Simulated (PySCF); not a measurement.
Radial density of Cm⁷⁷⁺ (curium, charge +77)

UHF, [Ar] 3d1, 2D determinant. Calculation: PySCF 2.14, in an uncontracted even-tempered set (16 s from 27 bohr⁻², ratio 2.5; 13 p from 35 bohr⁻², ratio 2.5; 7 d from 35 bohr⁻², ratio 2.5; 4 f from 120 bohr⁻², ratio 2.7; 3 g from 180 bohr⁻², ratio 2.7); scalar relativity by spin-free X2C-1e.

```
r (bohr)  4πr²ρ (e/bohr)  4πr²(ρα − ρβ)
  0.0164           120.4         0.0381
  0.0275           157.8         0.3764
  0.0463           159.4         2.4066
  0.0779           75.26         7.6151
   0.131           83.88         7.4451
   0.220           13.34         0.9972
   0.371         0.09585         0.0085
```

Densities and radii are taken from the X2C orbitals without a picture-change correction, which distorts them close to the nucleus.

Spin-orbit coupling, absent here, splits the open shell strongly.
